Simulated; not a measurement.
Reaction (formal hydrolysis of a B–N bond): `COB(C)N` + H₂O → `COB(C)O` + NH₃

Isolated molecules relaxed with PBE0-D4/def2-TZVP; ΔE leaves out vibrations. CCSD(T)/CBS is the MP2 limit (def2-TZVPP, def2-QZVPP) plus CCSD(T) − MP2 in def2-TZVPP, frozen cores. This one scheme is used for every species. DFT in def2-TZVPP. B3LYP here is the variant with VWN-RPA as its local correlation; programs differ in this. Each species was taken in one conformer, which may not be the lowest.

| level | ΔE (kJ/mol) |
| --- | --- |
| PBE-D4 | -26.0 |
| r2SCAN-D4 | -29.5 |
| B3LYP-D4 | -27.7 |
| ωB97X-V | -28.7 |
| PBE | -27.6 |
| B3LYP | -30.3 |
| SCS-MP2/def2-TZVPP | -28.5 |
| CCSD(T)/def2-TZVPP | -28.7 |

Question: What does CCSD(T)/CBS give? (Best estimate.)

Answer: the program gave: -25.4 kJ/mol. The listed levels differ from it by -0.6, -4.1, -2.3, -3.3, -2.2, -4.9, -3.1, -3.3 kJ/mol.

Largest T1 diagnostic among the species: 0.012.

In def2-TZVPP, CCSD(T) changes the Hartree–Fock value by +5.6 kJ/mol (the triples alone add +0.3 kJ/mol) and MP2 changes it by +7.7 kJ/mol.

CCSD(T)/CBS has its own doubt, a few kJ/mol and more with outer-core shells, so smaller differences from it don't rank the levels.

Wall times of runs on species here (3 to 13 atoms): PBE0-D4/def2-TZVPP single point (4 runs), 0.2 to 12 s each on 2 to 4 threads; MP2/def2-QZVPP single point (2 runs), 21 to 32 s each on 2 to 4 threads, plus one NVIDIA H100 GPU for one of the runs. The processor was AMD EPYC 7R13 (where recorded). Some hosts and some GPUs were shared, and the program was a development build.
